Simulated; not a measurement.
The numbers below are computed, except where a source is named.
All-electron atom: the samarium ion Sm19+ in [Ar] 3d10 4s2 4p4 4d9 (not the ground configuration). Code: a radial shooting solver on a logarithmic mesh with Libxc functionals. Model: Dirac Kohn-Sham, B86b exchange with PBE correlation, spin-unpolarised, spherical densities, point nucleus; open shells are shared between the two j in proportion to 2j + 1.

Radial electron density D(r) = 4 pi r^2 rho(r):

```
   r/bohr * D(r) (the largest magnitude, 109, reaches the edge; | marks zero)
  0.00092 | *
 0.001037 | *
 0.001179 | *
 0.001329 |  *
 0.001511 |   *
 0.001703 |   *
 0.001936 |    *
 0.002183 |     *
 0.002481 |       *
 0.002797 |        *
 0.003179 |          *
 0.003585 |            *
 0.004074 |               *
  0.00463 |                 *
 0.005221 |                    *
 0.005934 |                       *
  0.00669 |                          *
 0.007604 |                              *
 0.008573 |                                 *
 0.009744 |                                    *
  0.01099 |                                      *
  0.01249 |                                        *
  0.01408 |                                         *
    0.016 |                                          *
  0.01804 |                                         *
   0.0205 |                                        *
   0.0233 |                                       *
  0.02628 |                                     *
  0.02986 |                                    *
  0.03367 |                                     *
  0.03827 |                                      *
  0.04315 |                                         *
  0.04904 |                                              *
  0.05529 |                                                  *
  0.06284 |                                                     *
  0.07085 |                                                      *
  0.08053 |                                                     *
  0.09153 |                                                 *
   0.1032 |                                             *
   0.1173 |                                         *
   0.1322 |                                        *
   0.1503 |                                          *
   0.1695 |                                             *
   0.1926 |                                               *
   0.2172 |                                             *
   0.2468 |                                       *
   0.2783 |                               *
   0.3163 |                       *
   0.3566 |                 *
   0.4053 |                *
   0.4606 |                 *
   0.5194 |                 *
   0.5903 |                *
   0.6656 |             *
   0.7564 |        *
   0.8529 |    *
   0.9694 | *
    1.093 |*
    1.242 *
    1.401 *
    1.592 *
    1.795 *
     2.04 *
```

D(r) has 4 maxima, at r = 0.0159, 0.0709, 0.194, 0.519 bohr, and minima at 0.0308, 0.130, 0.405 bohr, inside which lie 2.02, 11.28, 29.23 electrons.

Cost: the run behind this took 0.15 s on one thread (processor not recorded).
